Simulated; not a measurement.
Reactions of F₃GeHSe, SMILES `[F][Ge]([F])([F])[SeH]`.

Computed with an electronic-structure code on PBE0-D4/def2-TZVP structures; ΔE is electronic, products minus reactants. CCSD(T)/CBS is the MP2 limit (def2-TZVPP, def2-QZVPP) plus CCSD(T) − MP2 in def2-TZVPP, frozen cores. This one scheme is used for every species. Double bonds are as drawn, so ΔE can hold a change between cis and trans. Functionals use def2-TZVPP. Elements past krypton have def2 core potentials. For Ge, I, Se, Sn outer-core shells are correlated without core-valence functions, which leaves a few kJ/mol of doubt a bond. Scalar relativity is left out up to krypton. Each species was taken in one conformer, which may not be the lowest.

```tsv
reaction	CCSD(T)/CBS(def2) (kJ/mol)
`[F][Ge]([F])([F])[SeH]` + HI → `[F][Ge]([F])([F])[I]` + H₂Se	-13
`[F][Ge]([F])([F])[SeH]` + `N[SiH2][SiH3]` → `N[SiH]([SiH3])[SeH]` + `[F][GeH]([F])[F]`	-20
`[F][Ge]([F])([F])[SeH]` + `[OH][SnH2][SH]` → `[OH][Ge]([F])([F])[F]` + `[SH][SnH2][SeH]`	-37
`[F][Ge]([F])([F])[SeH]` + `C[SiH](F)[GeH3]` → `[F][Ge]([F])([F])[GeH3]` + `C[SiH](F)[SeH]`	-48
`[F][Ge]([F])([F])[SeH]` + `F[CH2][SnH3]` → `[F][GeH]([F])[SeH]` + `F[CH2][SnH2][F]`	?
`[F][Ge]([F])([F])[SeH]` + H₂ → `[F][GeH]([F])[SeH]` + H–F	39
`[F][Ge]([F])([F])[SeH]` + CH₃OH → `C[O][Ge]([F])([F])[F]` + H₂Se	?
`[F][Ge]([F])([F])[SeH]` + `C/C=C\F` → `C/C=C(\F)[SeH]` + `[F][GeH]([F])[F]`	97
`[F][Ge]([F])([F])[SeH]` + H₂O → `[OH][Ge]([F])([F])[F]` + H₂Se	24
`[F][Ge]([F])([F])[SeH]` + `NBO` → `NB(O)[SeH]` + `[F][GeH]([F])[F]`	?
```

Question: Fill in the missing values. (Best estimate.)

Answer: Computed: `[F][Ge]([F])([F])[SeH]` + `F[CH2][SnH3]` → `[F][GeH]([F])[SeH]` + `F[CH2][SnH2][F]`: +0.4 kJ/mol; `[F][Ge]([F])([F])[SeH]` + CH₃OH → `C[O][Ge]([F])([F])[F]` + H₂Se: +19.2 kJ/mol; `[F][Ge]([F])([F])[SeH]` + `NBO` → `NB(O)[SeH]` + `[F][GeH]([F])[F]`: +13.1 kJ/mol.

Largest T1 diagnostic: 0.013, for `[OH][SnH2][SH]`.

Wall-clock times of runs on species here (2 to 11 atoms): PBE0-D4/def2-TZVPP single point (25 runs), 0.05 to 24 s each; PBE0-D4/def2-TZVP vibrational analysis (21 runs), 0.15 s to 3.9 min each. They ran on 2 to 4 threads of various AMD EPYC, Arm Neoverse and Intel Xeon processors (where recorded). Some hosts were shared with other jobs. The program was a development build.
